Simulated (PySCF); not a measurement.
H8Al2N2, singlet, at a GFN2-xTB geometry (such geometries of metal compounds can be far from the true shape). Base run: HF/3-21G (PySCF).

PySCF was given this input:
```python
from pyscf import gto, scf

mol = gto.M(
    atom='''
Al    1.399493   -0.054265   -0.082748
Al   -1.401114    0.052967   -0.049454
N     0.053378    1.372656    0.069067
H     0.076608    2.174809   -0.560434
H     0.079746    1.767903    1.014101
H     2.233194   -0.072631    1.225117
H     2.028186   -0.092765   -1.492921
N    -0.051338   -1.371023    0.097289
H    -0.089804   -2.185373   -0.515584
H    -0.054429   -1.747634    1.050264
H    -2.202497    0.097205    1.277850
H    -2.064208    0.063927   -1.444270
''',
    basis='3-21g',
    charge=0,
    spin=0,
    verbose=4,
)

mf = scf.RHF(mol)
mf.kernel()
mo_i, mo_e, stable_i, stable_e = mf.stability(internal=True, external=True, return_status=True, nroots=6, tol=1e-6)
print('internally stable:', stable_i, ' externally stable:', stable_e)
if not stable_e:
    umf = mf.to_uhf() if not hasattr(mf, 'xc') else mf.to_uks()
    umf.scf_summary = {}
    umf.kernel(umf.make_rdm1(mo_e, umf.mo_occ))
```

The bond that is stretched is that between atoms 4 and 3. A test that says stable can miss a lower solution.

Variants of this job, named by their change:

```
change       ΔE vs base (mEh)  <S^2>  E after following the instability (Eh)  <S^2> there  HOMO-LUMO gap (eV)   stability test says
-----------  ----------------  -----  --------------------------------------  -----------  ------------------  --------------------
base                    0.000  0.000                                       -            -               14.06                stable
bond × 1.25            37.263  0.000                                       -            -               14.10                stable
bond × 1.5             98.267  0.000                              -594.17425         0.05               13.60  external instability
bond × 1.8              169.2  0.000                              -594.13231         0.66               11.71  external instability
bond × 2.2              245.1  0.000                              -594.11667         0.92                9.36  external instability
bond × 3.0              339.8  0.000                              -594.11186         1.00                5.82  external instability
```

Where a bond breaks into two radicals, a solution with restricted orbitals usually stops being the lowest and lies too high; an unrestricted one lies lower at the price of spin contamination, which <S^2> shows.
